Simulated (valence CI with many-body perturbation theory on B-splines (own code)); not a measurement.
E1 line list for Es LXVII

Computed by configuration interaction combined with many-body perturbation theory (CI+MBPT): five valence electrons over a frozen Dirac-Fock core [Ar] 3d10, radial functions for each j: 11 s, 11 p, 10 d, 8 f, 5 g, 2 h, with the one-electron correlation potential Σ1, the two-electron term Σ2, the three-electron term Σ3, Breit, model QED; selected CI, second order for the rest, scaled by the run's own slope (own B-spline code, finite nucleus).

The last digits are not significant, and no measured levels were compared; by estimate large intervals hold to a few tenths of a per cent, small ones and those within an open d or f shell to about a per cent. Among the levels kept, up to 2100 cm⁻¹ of a level comes from second order outside the variational space, and about a tenth of that is noise between levels of different J, which matters for small intervals.

Lines 201 to 250 of 519 in falling wavelength, among levels below 1435.0 eV, chosen from the strongest by gf and those to the six lowest levels. Wavelengths and rates use the calculated energies. Electric multipoles are in the length gauge, E1 and E2 with the static RPA response of the core. Weak lines are less certain than strong ones. Lines between different terms over intervals too small for the method are left out, as are lines whose strength nearly cancels. Where a level lies close to another of its J and parity, the split of strength between their lines is uncertain. The highest levels of a list are the least certain.

Levels are named by their leading jj configuration (3d3/2^4 stands for four electrons in 3d with j = 3/2), which in mixed levels can hold well under half, so a name can repeat and another be missing. Letters in brackets count levels of one name in rising energy.

| λ vac (nm) | Upper | Lower | A (s⁻¹) | log gf | Branch % |
| --- | --- | --- | --- | --- | --- |
| 3.548 | (4s 4p1/2^2 4d3/2 4d5/2) J=5/2 [a] | (4s 4p1/2^2 4p3/2 4d3/2) J=3/2 [a] | 4.52e+11 | -0.29 | 51.4 |
| 3.543 | (4s^2 4p1/2 4d5/2 4f5/2) J=7/2 [a] | (4s^2 4p1/2 4p3/2 4f5/2) J=7/2 [b] | 1.26e+11 | -0.72 | 5.8 |
| 3.543 | (4s^2 4p1/2 4d3/2 4d5/2) J=3/2 [b] | (4s^2 4p1/2 4p3/2 4d3/2) J=1/2 [b] | 2.65e+11 | -0.70 | 2.1 |
| 3.541 | (4s^2 4p1/2 4d5/2 4f5/2) J=9/2 | (4s^2 4p1/2 4p3/2 4f5/2) J=7/2 [a] | 6.22e+11 | 0.07 | 31.3 |
| 3.541 | (4s 4p1/2^2 4p3/2 4d5/2) J=1/2 | (4s 4p1/2^2 4p3/2^2) J=1/2 | 1.15e+12 | -0.37 | 83.5 |
| 3.539 | (4s^2 4p1/2 4d3/2 4d5/2) J=5/2 | (4s^2 4p1/2 4p3/2 4d3/2) J=5/2 [a] | 5.42e+11 | -0.21 | 43.7 |
| 3.539 | (4s 4p1/2^2 4d3/2 4d5/2) J=5/2 [a] | (4s 4p1/2^2 4p3/2 4d3/2) J=5/2 [a] | 2.34e+11 | -0.58 | 26.6 |
| 3.539 | (4s^2 4p1/2^2 4d5/2) J=5/2 | (4s^2 4p1/2^2 4p3/2) J=3/2 | 1.04e+12 | 0.07 | 100.0 |
| 3.538 | (4s^2 4p1/2 4p3/2 4d5/2) J=5/2 [a] | (4s^2 4p1/2 4p3/2^2) J=3/2 | 2.03e+11 | -0.64 | 27.4 |
| 3.534 | (4s^2 4p1/2 4d5/2 4f5/2) J=7/2 [a] | (4s^2 4p1/2 4p3/2 4f5/2) J=5/2 [a] | 7.57e+11 | 0.05 | 34.9 |
| 3.533 | (4s^2 4p1/2 4d5/2^2) J=1/2 | (4s^2 4p1/2 4p3/2 4d5/2) J=1/2 | 6.63e+11 | -0.61 | 27.4 |
| 3.533 | (4s^2 4p1/2 4d5/2 4f5/2) J=7/2 [a] | (4s^2 4p1/2 4p3/2 4f5/2) J=7/2 [a] | 2.36e+11 | -0.45 | 10.9 |
| 3.532 | (4s^2 4p1/2 4d3/2 4d5/2) J=3/2 [b] | (4s^2 4p1/2 4p3/2 4d3/2) J=3/2 [b] | 5.10e+11 | -0.42 | 4.0 |
| 3.531 | (4s 4p1/2^2 4d5/2^2) J=1/2 | (4s 4p1/2^2 4p3/2 4d5/2) J=1/2 | 6.28e+11 | -0.63 | 28.3 |
| 3.529 | (4s^2 4p1/2 4d5/2 4f5/2) J=5/2 | (4s^2 4p1/2 4p3/2 4f5/2) J=7/2 [b] | 1.28e+11 | -0.84 | 5.8 |
| 3.525 | (4s 4p1/2^2 4d5/2^2) J=5/2 | (4s 4p1/2^2 4p3/2 4d5/2) J=3/2 [a] | 2.30e+11 | -0.59 | 10.0 |
| 3.519 | (4s^2 4p1/2 4d5/2 4f5/2) J=5/2 | (4s^2 4p1/2 4p3/2 4f5/2) J=5/2 [a] | 2.97e+11 | -0.48 | 13.4 |
| 3.518 | (4s^2 4p1/2 4d5/2 4f5/2) J=5/2 | (4s^2 4p1/2 4p3/2 4f5/2) J=7/2 [a] | 1.14e+11 | -0.90 | 5.1 |
| 3.518 | (4s^2 4p1/2 4d3/2 4f5/2) J=7/2 [b] | (4s 4p1/2^2 4p3/2 4d5/2) J=7/2 [b] | 1.96e+11 | -0.54 | 2.2 |
| 3.516 | (4s^2 4p1/2 4p3/2 4d5/2) J=3/2 [b] | (4s^2 4p1/2 4p3/2^2) J=1/2 | 1.08e+12 | -0.10 | 82.9 |
| 3.516 | (4s^2 4p1/2 4d5/2 4f5/2) J=3/2 | (4s^2 4p1/2 4p3/2 4f5/2) J=5/2 [b] | 2.06e+11 | -0.82 | 9.1 |
| 3.513 | (4s^2 4p1/2 4d5/2^2) J=1/2 | (4s^2 4p1/2 4p3/2 4d5/2) J=3/2 [b] | 1.71e+12 | -0.20 | 70.7 |
| 3.513 | (4s^2 4p1/2 4d5/2 4f5/2) J=3/2 | (4s^2 4p1/2 4p3/2 4f5/2) J=3/2 [a] | 6.80e+11 | -0.30 | 30.0 |
| 3.512 | (4s 4p1/2^2 4d5/2^2) J=5/2 | (4s 4p1/2^2 4p3/2 4d5/2) J=7/2 [a] | 1.72e+11 | -0.72 | 7.4 |
| 3.510 | (4s 4p1/2^2 4d3/2 4d5/2) J=3/2 [a] | (4s 4p1/2^2 4p3/2 4d3/2) J=1/2 [a] | 6.08e+11 | -0.35 | 54.9 |
| 3.508 | (4s^2 4p1/2 4d3/2 4d5/2) J=3/2 [a] | (4s^2 4p1/2 4p3/2 4d3/2) J=1/2 [a] | 3.02e+11 | -0.65 | 21.8 |
| 3.508 | (4s^2 4p1/2 4d3/2 4d5/2) J=3/2 [a] | (4s^2 4p1/2 4p3/2 4d3/2) J=3/2 [a] | 7.36e+11 | -0.27 | 53.1 |
| 3.506 | (4s 4p1/2^2 4p3/2 4d5/2) J=3/2 [b] | (4s 4p1/2^2 4p3/2^2) J=1/2 | 8.85e+11 | -0.19 | 17.0 |
| 3.504 | (4s 4p1/2^2 4d3/2 4d5/2) J=3/2 [a] | (4s 4p1/2^2 4p3/2 4d3/2) J=3/2 [a] | 3.39e+11 | -0.60 | 30.6 |
| 3.501 | (4s 4p1/2^2 4d5/2^2) J=7/2 | (4s 4p1/2^2 4p3/2 4d5/2) J=7/2 [b] | 2.58e+11 | -0.42 | 3.1 |
| 3.497 | (4s^2 4p1/2 4p3/2 4f5/2) J=5/2 [c] | (4s^2 4p1/2 4p3/2 4d3/2) J=3/2 [b] | 1.17e+12 | 0.11 | 14.2 |
| 3.496 | (4s^2 4p1/2 4p3/2 4d5/2) J=1/2 | (4s^2 4p1/2 4p3/2^2) J=1/2 | 1.40e+12 | -0.29 | 86.8 |
| 3.494 | (4s^2 4p1/2 4d3/2 4d5/2) J=3/2 [a] | (4s^2 4p1/2 4p3/2 4d3/2) J=5/2 [a] | 1.49e+11 | -0.96 | 10.8 |
| 3.488 | (4s 4p1/2^2 4p3/2 4d5/2) J=7/2 [a] | (4s 4p1/2^2 4p3/2^2) J=5/2 | 1.09e+12 | 0.20 | 75.7 |
| 3.488 | (4s 4p1/2^2 4p3/2 4d5/2) J=5/2 [b] | (4s 4p1/2^2 4p3/2^2) J=3/2 | 1.78e+12 | 0.29 | 32.4 |
| 3.486 | (4s^2 4p1/2 4p3/2 4f5/2) J=3/2 [b] | (4s^2 4p1/2 4p3/2 4d3/2) J=1/2 [b] | 8.04e+11 | -0.23 | 14.8 |
| 3.486 | (4s^2 4p1/2 4d3/2 4d5/2) J=1/2 | (4s^2 4p1/2 4p3/2 4d3/2) J=1/2 [a] | 1.05e+12 | -0.42 | 74.8 |
| 3.484 | (4s^2 4p1/2 4d5/2 4f5/2) J=3/2 | (4s^2 4p1/2 4p3/2 4f5/2) J=5/2 [a] | 3.44e+11 | -0.60 | 15.1 |
| 3.484 | (4s 4p1/2^2 4p3/2 4f5/2) J=3/2 [a] | (4s 4p1/2^2 4p3/2 4d3/2) J=3/2 [b] | 2.71e+11 | -0.71 | 19.6 |
| 3.477 | (4s^2 4p1/2 4d5/2 4f5/2) J=1/2 | (4s^2 4p1/2 4p3/2 4f5/2) J=3/2 [a] | 1.40e+12 | -0.30 | 61.0 |
| 3.476 | (4s^2 4p1/2 4p3/2 4f5/2) J=1/2 | (4s^2 4p1/2 4p3/2 4d3/2) J=1/2 [b] | 5.38e+11 | -0.71 | 62.3 |
| 3.475 | (4s^2 4p1/2 4p3/2 4d5/2) J=5/2 [b] | (4s^2 4p1/2 4p3/2^2) J=5/2 | 3.73e+11 | -0.39 | 15.4 |
| 3.466 | (4s^2 4p1/2 4d5/2^2) J=7/2 | (4s^2 4p1/2 4p3/2 4d5/2) J=5/2 [a] | 9.67e+10 | -0.86 | 3.2 |
| 3.451 | (4s^2 4p1/2 4p3/2 4d5/2) J=7/2 [b] | (4s^2 4p1/2 4p3/2^2) J=5/2 | 1.91e+12 | 0.44 | 100.0 |
| 3.450 | (4s^2 4p1/2 4d5/2 4f5/2) J=7/2 [b] | (4s^2 4p1/2 4p3/2 4f5/2) J=7/2 [b] | 2.31e+11 | -0.48 | 10.6 |
| 3.441 | (4s 4p1/2^2 4d5/2^2) J=5/2 | (4s 4p1/2^2 4p3/2 4d5/2) J=5/2 [a] | 1.07e+12 | 0.06 | 46.5 |
| 3.441 | (4s 4p1/2^2 4p3/2 4f7/2) J=3/2 | (4s^2 4p3/2^3) J=3/2 | 6.14e+11 | -0.36 | 57.0 |
| 3.440 | (4s^2 4p1/2 4d5/2 4f5/2) J=7/2 [b] | (4s^2 4p1/2 4p3/2 4f5/2) J=7/2 [a] | 2.25e+11 | -0.50 | 10.3 |
| 3.440 | (4s^2 4p1/2 4d5/2^2) J=3/2 | (4s^2 4p1/2 4p3/2 4d5/2) J=5/2 [a] | 2.78e+11 | -0.71 | 10.7 |
| 3.430 | (4s^2 4p1/2 4d5/2^2) J=5/2 | (4s^2 4p1/2 4p3/2 4d5/2) J=5/2 [a] | 1.15e+12 | 0.08 | 49.6 |

Question: How does gf follow from A for the line at 3.529 nm?

Answer: gf = 1.4992 × (2J+1)_upper × A / σ², with σ = 2834026 cm⁻¹ and 2J+1 = 6: gf = 0.144.

Cost: the calculation behind this took 7.2 min (wall time) on one thread of Intel Xeon Platinum 8259CL (Skylake/Cascade Lake). The host was shared with other jobs.
